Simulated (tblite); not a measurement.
Compound: C₄H₇F₂OSi (doublet state).
Z-matrix (Å and degrees, GFN2-xTB geometry), rows numbered from 1:
```
F 
C   1  1.3739
C   2  1.5215  1  110.48
C   3  1.5346  2  112.68  1   -60.25
O   4  1.4048  3  110.00  2  -159.92
Si  5  1.6424  4  116.10  3    18.15
C   3  1.5290  2  112.44  1   179.11
F   7  1.3834  3  110.31  2   -80.50
H   2  1.0958  1  106.68  3  -121.36
H   2  1.0948  1  106.93  3   120.88
H   3  1.0956  2  108.69  1    60.16
H   4  1.0963  3  110.35  2   -40.16
H   4  1.0922  3  111.31  2    80.27
H   6  1.4586  5  109.76  4  -112.44
H   7  1.0960  3  110.91  2    36.13
```

Calculated harmonic vibrations of the isolated species, GFN2-xTB (tblite), most abundant isotopes, no scaling. This tight-binding method is rough: wavenumbers can miss measured ones by several per cent, in bad cases by 10 to 20. Modes of hydrogen on silicon can be 10 to 20 % off. One conformer, not necessarily the lowest. Open shells enter through the occupations alone, without spin polarisation, and single modes of such species can be off by tens of per cent.

Harmonic wavenumbers (cm⁻¹): 69.5, 93.4, 139.3, 170.0, 251.1, 292.0, 358.8, 426.9, 478.9, 537.2, 572.4, 600.4, 711.3, 783.8, 882.5, 912.0, 1023.2, 1045.6, 1069.7, 1073.9, 1105.8, 1108.1, 1166.7, 1187.2, 1223.6, 1259.7, 1291.6, 1310.0, 1324.5, 1344.1, 1446.6, 1485.3, 2279.0, 2912.4, 2918.6, 2935.7, 2952.8, 2955.4, 2976.2.

A = 2632, B = 1265, C = 900.0 MHz; mass 137.023 u (most abundant isotopes); point group C1, symmetry number 1; spin multiplicity 2.

Problem. What is the zero-point energy?

Solution. ½Σν̃ = 23338 cm⁻¹ = 66.72 kcal/mol.

Problem. What is S at 350 K and 1 bar for an ideal gas of classical rigid rotors and harmonic oscillators?

Solution. Translation 41.48, rotation 29.54, vibration 26.21, spin (R ln 2) 1.38: S = 98.6 cal/(mol K).

Problem. And Cp and H(350 K) − H(0)?

Solution. Cp = 36.87 cal/(mol K), of which vibrations give 28.92 (their classical limit is 39 R = 77.5); H(350 K) − H(0) = 7.76 kcal/mol without the zero-point energy, 4.98 from vibrations.

Problem. Which modes carry the vibrational entropy at 350 K?

Solution. 69.5 cm⁻¹: 4.48; 93.4 cm⁻¹: 3.90; 139.3 cm⁻¹: 3.12; 170.0 cm⁻¹: 2.74; 251.1 cm⁻¹: 2.01; 292.0 cm⁻¹: 1.74 cal/(mol K); the other 33 give 8.22 together.

Problem. How do the functions run with temperature in this model?

Solution. 
```csv
T (K),S (cal/(mol K)),Cp (cal/(mol K)),H − H(0) (kcal/mol),G − H(0) (kcal/mol),ln q(vib)
100,68.1,16.1,1.16,-5.66,1.05
200,81.8,24.3,3.18,-13.19,2.99
300,93.3,32.7,6.02,-21.95,5.01
500,113.7,47.7,14.14,-42.69,9.11
800,139.4,61.5,30.72,-80.79,15.08
1000,153.7,67.1,43.61,-110.13,18.79
```

q(vib) and H(0) count from the zero-point level.

Hindered rotation and anharmonicity are outside this model. Other conformers, if any are populated, would add a mixing term that is left out. The structure is chiral; the term R ln 2 for an equal mix with its mirror image is left out.

Time: 0.53 s. Hardware: Intel Xeon at 2.60 GHz, one thread, shared host with 128 logical CPUs at a one-minute load of 8.8. This covers the Hessian and the dipole derivatives.
